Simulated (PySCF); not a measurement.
The vertical singlet excitations below were computed for one of the candidates. Method: PySCF 2.14.0, density-fitted response routines, TDDFT CAM-B3LYP/def2-SVPD, vertical, gas phase, core orbitals frozen in the response. Geometries: GFN2-xTB, one conformer each.

```tsv
state	ν̃ (cm⁻¹)	f	main configurations (H = HOMO, L = LUMO)
S1	55680	0.024	H→L (58%), H→L+2 (12%), H→L+1 (10%)
S2	56890	0.037	H-1→L (43%), H-2→L (20%), H→L+2 (17%)
S3	59110	0.0037	H-2→L (45%), H-1→L (23%), H-3→L (13%)
S4	61750	0.0004	H-3→L (58%)
S5	61840	0.0044	H→L+4 (59%), H→L+3 (20%)
S6	62630	0.025	H-1→L+1 (34%), H→L+1 (18%), H→L+2 (11%)
S7	64390	0.0053	H-2→L+1 (39%), H-1→L+1 (16%), H-2→L+2 (12%)
S8	65650	0.014	H-1→L+2 (31%), H-1→L+4 (18%), H-2→L+2 (11%)
```

Triplets computed (Tamm–Dancoff): 6.50, 6.60, 7.00 eV.

Task: Which structure fits? All have the formula CH7NO2Si2.
A. `N[SiH2]OC(=O)[SiH3]`
B. `NC([SiH2]O[SiH3])=O`
C. `N[Si@H](C=O)O[SiH3]`
D. `N[SiH2]C(=O)O[SiH3]`
E. `N[Si@@H]1OC[SiH2]O1`

Result: E. Its S1, at 6.90 eV, is the highest among the candidates; the nearest of the others has S1 at 5.05 eV. S1 is HOMO→LUMO (58%), HOMO→LUMO+2 (12%), HOMO→LUMO+1 (10%). Löwdin shares by element: HOMO nitrogen 54%, silicon 11% or more, oxygen 6% or more, hydrogen 6% or more (atoms not listed hold the other 23%); LUMO silicon 43%, oxygen 8% or more, hydrogen 8% or more (atoms not listed hold the other 41%). At the same level the other candidates give, for their lowest levels:
- `NC(=O)[SiH2]O[SiH3]`: 4.83 eV (f 0.002); 6.20 eV (f 0.002); 6.91 eV (f 0.010); 7.13 eV (f 0.028); 7.14 eV (f 0.124); T1 4.21 eV; HOMO -8.47, LUMO 0.42 eV
- `N[SiH2]C(=O)O[SiH3]`: 4.99 eV (f 0.003); 5.98 eV (f 0.007); 7.10 eV (f 0.012); 7.28 eV (f 0.009); 7.38 eV (f 0.018); T1 4.34 eV; HOMO -9.10, LUMO 0.16 eV
- `N[SiH2]OC(=O)[SiH3]`: 5.05 eV (f 0.003); 6.57 eV (f 0.023); 7.08 eV (f 0.006); 7.14 eV (f 0.003); 7.38 eV (f 0.001); T1 4.38 eV; HOMO -9.13, LUMO 0.37 eV
- `N[Si@H](C=O)O[SiH3]`: 3.14 eV (f 0.001); 5.92 eV (f 0.003); 6.49 eV (f 0.006); 6.63 eV (f 0.013); 7.05 eV (f 0.019); T1 2.46 eV; HOMO -8.30, LUMO -0.39 eV

Without π bonds the low states are Rydberg-like; a valence basis with one diffuse set may place them up to an eV too high.

Cost: 5 timed runs behind this (TDDFT CAM-B3LYP/def2-SVPD; inputs of 13 atoms) needed 54 to 67 s of wall time each (median 56 s), on one thread of Arm Neoverse N1. The hosts were shared with other jobs.
